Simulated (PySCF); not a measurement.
C₂H₇AlO (SMILES C[O][AlH][CH3]), singlet, geometry from GFN2-xTB (such geometries of metal compounds can be far from the true shape); BHANDHLYP/6-31G* (PySCF).

This input is right and runs as meant.

PySCF was given this input:
```python
from pyscf import gto, scf, dft

mol = gto.M(
    atom='''
Al   -0.53748479    0.52075511    0.38048217
H    -2.04843547    0.62096638    0.61684977
C     0.76229451    1.87122339    1.05754551
H     1.50132733    1.42987648    1.73444266
H     0.26698511    2.67616515    1.60496194
H     1.33383069    2.33713243    0.24794451
O    -0.11447699   -0.81668123   -0.48702466
C     0.22282289   -1.95706598   -1.22305035
H     0.13571699   -1.75032417   -2.29249842
H     1.25061002   -2.25497834   -1.00273802
H    -0.44762106   -2.78014898   -0.96600421
''',
    basis='6-31g*',
    verbose=4,
)

mf = dft.RKS(mol)
mf.xc = 'bhandhlyp'
mf.kernel()
```

It converges to -397.99794 Eh.

Edit:
```diff
 mf = dft.RKS(mol)
-mf.xc = 'bhandhlyp'
+mf.xc = '0.5*HF + 0.5*B88 + LYP'
 mf.kernel()
```

Task: What does the program do after this edit?

Result: The text has no comma between exchange and correlation. The program stops before any SCF cycle: `KeyError: "LibXCFunctional: name 'LYP' not found."`.

Edit:
```diff
 mf = dft.RKS(mol)
-mf.xc = 'bhandhlyp'
+mf = mf.define_xc_('0.5*HF + 0.5*B88, LYP', xctype='GGA')
 mf.kernel()
```

Task: What happens when this is run?

Result: The hybrid was given through define_xc_ with an HF term. The run ends without an error, but the exact-exchange term is dropped: -378.55069 Eh against -397.99794 Eh for the correct input.
